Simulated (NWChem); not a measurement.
# C₃H₅FO₂; SMILES CC1(F)OCO1

```xyz
11

C     -1.0358     1.3912     0.0000
C      0.0449     0.3526     0.0000
F      1.2516     0.9723     0.0000
O     -0.0164    -0.6039     1.0174
C     -0.0262    -1.5833     0.0000
O     -0.0164    -0.6039    -1.0174
H     -2.0205     0.9079     0.0000
H     -0.9354     2.0209     0.8944
H     -0.9354     2.0209    -0.8944
H     -0.9463    -2.1948     0.0000
H      0.8725    -2.2276     0.0000
```
Atoms are numbered in this order, from 1.

Results from NWChem. Pople sets run with spherical d functions. Structure relaxed at the PBE0/def2-SVP level. B3LYP is NWChem's, with the RPA form of VWN correlation. Atomic charges in e: unrestrained fits to the electrostatic potential beside Mulliken populations; buried atoms are poorly determined by the fit.

For level B3LYP/def2-SVP:

```yaml
Mulliken C1: 0.09
ESP C2: 1.07
Mulliken C2: 0.27
Mulliken F3: -0.19
Mulliken O4: -0.34
```

How do the values read with level Hartree-Fock/6-31G* instead?


* **Mulliken C1**: -0.55
* **ESP C2**: 1.18
* **Mulliken C2**: 1.12
* **Mulliken F3**: -0.44
* **Mulliken O4**: -0.68
